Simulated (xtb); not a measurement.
A run for xtb: GFN1-xTB on AsC, 2S+1 = 2, a spin state set in the input, which need not be the lowest, a point of a bond scan (R = 1.673 Å).

```
$ xtb mol.xyz --gfn 1 --sp --chrg 0 --uhf 1
2

C      0.00000000     0.00000000     0.00000000
As     0.00000000     0.00000000     1.67251600
```

Program output:

```
[...]
           -------------------------------------------------
          |                Calculation Setup                |
           -------------------------------------------------



           -------------------------------------------------
          |                 G F N 1 - x T B                 |
           -------------------------------------------------

        Reference                      10.1021/acs.jctc.7b00118
      * Hamiltonian:
        H0-scaling (s, p, d)           1.850000    2.250000    2.000000
        zeta-weighting                 0.000000
      * Dispersion:
        s8                             2.400000
        a1                             0.630000
        a2                             5.000000
        s9                             0.000000
      * Repulsion:
        kExp                           1.500000
        rExp                           1.000000
      * Coulomb:
        alpha                          2.000000
        third order                    atomic
        anisotropic                    false
      * Halogen bond correction:
        rad-scale                      1.300000
        damping                        0.440000


          ...................................................
          :                      SETUP                      :
          :.................................................:
          :  # basis functions                  14          :
          :  # atomic orbitals                  13          :
          :  # shells                            5          :
          :  # electrons                         9          :
          :  # halogen bonds                     0          :
          :  max. iterations                   250          :
          :  Hamiltonian                  GFN1-xTB          :
          :  restarted?                      false          :
          :  GBSA solvation                  false          :
          :  PC potential                    false          :
          :  electronic temp.          300.0000000     K    :
          :  accuracy                    1.0000000          :
          :  -> integral cutoff          0.2500000E+02      :
          :  -> integral neglect         0.1000000E-07      :
          :  -> SCF convergence          0.1000000E-05 Eh   :
          :  -> wf. convergence          0.2000000E-04 e    :
          :  Broyden damping             0.4000000          :
          :  net charge                          0          :
          :  unpaired electrons                  1          :
          ...................................................

 iter      E             dE          RMSdq      gap      omega  full diag
   1     -4.3036157 -0.430362E+01  0.772E+00    2.89       0.0  T
   2     -4.1279144  0.175701E+00  0.676E+00    2.43       1.0  T
   3     -3.9040079  0.223906E+00  0.126E+01    3.50       1.0  T
   4     -4.3181451 -0.414137E+00  0.354E-01    2.79       1.0  T
   5     -4.3181395  0.564234E-05  0.343E-01    2.79       1.0  T
   6     -4.3184190 -0.279512E-03  0.136E-02    2.78       5.2  T
   7     -4.3184195 -0.478776E-06  0.191E-04    2.78     369.9  T
   8     -4.3184195 -0.569402E-10  0.116E-04    2.78     612.0  T

   *** convergence criteria satisfied after 8 iterations ***

         #    Occupation            Energy/Eh            Energy/eV
      -------------------------------------------------------------
         1        2.0000           -0.7209653             -19.6185
         2        2.0000           -0.5163628             -14.0509
         3        2.0000           -0.4211551             -11.4602
         4        2.0000           -0.4211551             -11.4602
         5        1.0000           -0.3933035             -10.7023 (HOMO)
         6                         -0.2912088              -7.9242 (LUMO)
         7                         -0.2912088              -7.9242
         8                         -0.0993523              -2.7035
         9                         -0.0993523              -2.7035
        10                         -0.0751920              -2.0461
       ...                                ...                  ...
        13                          0.7018121              19.0973
      -------------------------------------------------------------
                  HL-Gap            0.1020946 Eh            2.7781 eV
             Fermi-level           -0.3745781 Eh          -10.1928 eV

 SCC (total)                   0 d,  0 h,  0 min,  0.002 sec
 SCC setup                      ...        0 min,  0.000 sec (  4.538%)
 Dispersion                     ...        0 min,  0.000 sec (  2.020%)
 classical contributions        ...        0 min,  0.000 sec (  0.897%)
 integral evaluation            ...        0 min,  0.001 sec ( 28.252%)
 iterations                     ...        0 min,  0.001 sec ( 40.181%)
 molecular gradient             ...        0 min,  0.000 sec ( 18.325%)
 printout                       ...        0 min,  0.000 sec (  5.271%)

         :::::::::::::::::::::::::::::::::::::::::::::::::::::
         ::                     SUMMARY                     ::
         :::::::::::::::::::::::::::::::::::::::::::::::::::::
         :: total energy              -4.275578693015 Eh    ::
         :: gradient norm              0.034111808349 Eh/a0 ::
         :: HOMO-LUMO gap              2.778136338832 eV    ::
         ::.................................................::
         :: SCC energy                -4.318419458701 Eh    ::
         :: -> electrostatic           0.003955685404 Eh    ::
         :: repulsion energy           0.043204585222 Eh    ::
         :: dispersion energy         -0.000363819536 Eh    ::
         :: halogen bond corr.         0.000000000000 Eh    ::
         :: add. restraining           0.000000000000 Eh    ::
         :: total charge               0.000000000001 e     ::
         :::::::::::::::::::::::::::::::::::::::::::::::::::::

           -------------------------------------------------
          |                Property Printout                |
           -------------------------------------------------

    * Orbital Energies and Occupations

         #    Occupation            Energy/Eh            Energy/eV
      -------------------------------------------------------------
         1        2.0000           -0.7209653             -19.6185
         2        2.0000           -0.5163628             -14.0509
         3        2.0000           -0.4211551             -11.4602
         4        2.0000           -0.4211551             -11.4602
         5        1.0000           -0.3933035             -10.7023 (HOMO)
         6                         -0.2912088              -7.9242 (LUMO)
         7                         -0.2912088              -7.9242
         8                         -0.0993523              -2.7035
         9                         -0.0993523              -2.7035
        10                         -0.0751920              -2.0461
        11                          0.0251668               0.6848
        12                          0.0251668               0.6848
        13                          0.7018121              19.0973
      -------------------------------------------------------------
                  HL-Gap            0.1020946 Eh            2.7781 eV
             Fermi-level           -0.3745781 Eh          -10.1928 eV

  Mulliken/CM5 charges         n(s)   n(p)   n(d)
     1C    -0.10978 -0.09249   1.420  2.690  0.000
     2As    0.10978  0.09249   1.874  2.815  0.201

Wiberg/Mayer (AO) data.
largest (>0.10) Wiberg bond orders for each atom

 ---------------------------------------------------------------------------
     #   Z sym  total        # sym  WBO       # sym  WBO       # sym  WBO
Note: The following floating-point exceptions are signalling: IEEE_DENORMAL
normal termination of xtb
 ---------------------------------------------------------------------------
     1   6 C    3.194 --     2 As   3.194
     2  33 As   3.194 --     1 C    3.194
 ---------------------------------------------------------------------------

Topologies differ in total number of bonds
Writing topology from bond orders to xtbtopo.mol

 dipole moment from electron density (au)
     X       Y       Z
   0.0000   0.0000   1.3293  total (Debye):    3.379


           -------------------------------------------------
          | TOTAL ENERGY               -4.275578693015 Eh   |
          | GRADIENT NORM               0.034111808349 Eh/α |
          | HOMO-LUMO GAP               2.778136338832 eV   |
           -------------------------------------------------

------------------------------------------------------------------------
------------------------------------------------------------------------
 total:
 SCF:
```

The run finished.

Cost: around 0.04 core-seconds (rough).
